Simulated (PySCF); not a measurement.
**Assignment exercise: C2H7F3O2Si3**

Mapped SMILES: `[O:1]=[C:2]([SiH2:3][SiH2:4][O:5][SiH3:6])[C:7]([F:8])([F:9])[F:10]`. Each H is labelled by its parent atom.

[PySCF: structure optimised with GFN2-xTB; GIAO PBE0/pcSseg-1 shieldings; non-relativistic Hamiltonian; a single conformation; in vacuum; rapidly exchanging positions averaged]

δ = σ(ref) − σ, references computed at the same level: TMS for ¹³C (σ = 186.93 ppm) and ¹H (σ = 31.72 ppm).

Problem. Assign these signals to the numbered atoms. ¹³C{¹H} NMR (computed): δ 230.9, 124.0.

Solution. 
| δ (ppm) | atoms | environment | reason |
| --- | --- | --- | --- |
| 230.9 | C2 | carbonyl carbon | – |
| 124.0 | C7 | CF3 carbon | 3 electronegative neighbours deshield it |

Problem. Assign these signals to the numbered atoms. ¹H NMR (400 MHz, computed): δ 5.79 (t, 2H), 5.11 (s, 3H), 4.47 (t, 2H).

Solution. 
| δ (ppm) | atoms | environment | reason |
| --- | --- | --- | --- |
| 5.79 | H(Si4) | hydrogen on a silicon bonded to O, Si | – |
| 5.11 | H(Si6) | hydrogen on a silicon bonded to O | – |
| 4.47 | H(Si3) | hydrogen on a silicon bonded to C, Si | – |

Splittings by ¹⁹F in the carbon and heteronuclear signals aren't shown, as no couplings were computed. Shifts are as computed. Against solution values, carbons near 30 ppm lie about +3 ppm off and those near 130 ppm about +5 ppm. Of 1309 compounds with measured shifts, 239 miss one by over three times the rms of a fit or turn the order of signals round; such compounds aren't used in these exercises. Multiplicities follow the n + 1 count of equivalent neighbours, as no J values were calculated; m marks all less simple cases, F and P coupling included.

Run time: the PBE0/pcSseg-1 NMR shielding run behind this (17 atoms in its input) needed 89 s of wall time on one thread of Arm Neoverse N1, with a peak memory of 1 GiB. The host was shared, so the time is rough.
